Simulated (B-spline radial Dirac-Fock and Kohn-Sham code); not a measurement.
Ra²⁺: non-radiative channels of the N6 vacancy

System: radium as Ra²⁺, configuration [Xe] 4f14 5d10 6s2 6p6, inside a Watson sphere of charge -2 and radius 2.2 Å (a model of the Madelung potential; inside it an electron's potential energy is raised by 13.1 eV).

Calculated with a B-spline atomic structure program, using one-electron (LDA, Dirac) transition rates at Dirac-Fock energies. Kinetic energies are configuration averages from the vacuum level; the two-hole energies are estimated from single-hole states.

```csv
transition,kinetic energy (eV),width (meV),share (%)
N6-O3O4,28.30,17.3,15.3
N6-O2P1,31.98,5.69,5.0
N6-O3O5,35.20,9.99,8.9
N6-O2P3,57.81,4.98,4.4
N6-O4O4,116.9,17.7,15.7
N6-O4O5,122.4,25.8,22.9
N6-O5O5,128.4,3.19,2.8
N6-O4P2,177.8,5.52,4.9
N6-O5P2,183.2,4.33,3.8
N6-O4P3,184.6,4.01,3.5
```

The listed channels hold 87 % of the non-radiative rate. Summed by principal shells, of 0.113 eV in all: NOO 65.5 %, NOP 33.8 %, NPP 0.7 %.
